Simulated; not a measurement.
Reactions of C$_{2}$H$_{7}$AlBFO (`COB(F)[CH2][AlH2]`).

Isolated molecules relaxed with PBE0-D4/def2-TZVP; ΔE leaves out vibrations. CCSD(T)/CBS adds triple-zeta CCSD(T) − MP2 to the extrapolated MP2 energy (def2 sets, frozen cores). This one scheme is used for every species. DFT in def2-TZVPP. For Se outer-core shells are correlated without core-valence functions, which leaves a few kJ/mol of doubt a bond. Scalar relativity is left out up to krypton. One conformer a species, not always the lowest. Close contacts that the SMILES don't draw, and that count in the energies: Al···F 2.01 Å in `FC[SiH2][NH][AlH2]`.

```tsv
reaction	PBE0-D4 (eV)	PBE-D4 (eV)	CCSD(T)/CBS(def2) (eV)
`COB(F)[CH2][AlH2]` + `N[SiH2]CF` → `FC[SiH2][NH][AlH2]` + `COB(C)F`	-1.09	-1.04	-1.20
`COB(F)[CH2][AlH2]` + `C[SeH]` → `C[Se][AlH2]` + `COB(C)F`	-1.10	-1.09	-1.11
`COB(F)[CH2][AlH2]` + `OCS` → `[AlH2][CH2]OCS` + `COBF`	1.16	1.09	1.16
`COB(F)[CH2][AlH2]` + CH₃SH → `C[S][AlH2]` + `COB(C)F`	-1.01	-1.01	-1.01
`COB(F)[CH2][AlH2]` + H₂Se → `[AlH2][SeH]` + `COB(C)F`	-1.15	-1.12	-1.16
`COB(F)[CH2][AlH2]` + `NC(O)=S` → `NC(=S)[O][AlH2]` + `COB(C)F`	-0.85	-0.83	-0.95
`COB(F)[CH2][AlH2]` + `N[SiH2][SiH3]` → `[AlH2][NH][SiH2][SiH3]` + `COB(C)F`	-0.90	-0.89	-0.96
`COB(F)[CH2][AlH2]` + `BO` → `BO[CH2][AlH2]` + `COBF`	1.43	1.36	1.42
```

Largest T1 diagnostic: 0.017, for `NC(=S)[O][AlH2]`.

Wall times of runs on species here (3 to 13 atoms): PBE-D4/def2-TZVPP single point (19 runs), 0.4 to 6 s each; PBE0-D4/def2-TZVP vibrational analysis (13 runs), 4.5 s to 2.4 min each. They ran on 2 to 4 threads of various AMD EPYC, Arm Neoverse and Intel Xeon processors (where recorded). Some hosts were shared, and the program was a development build.
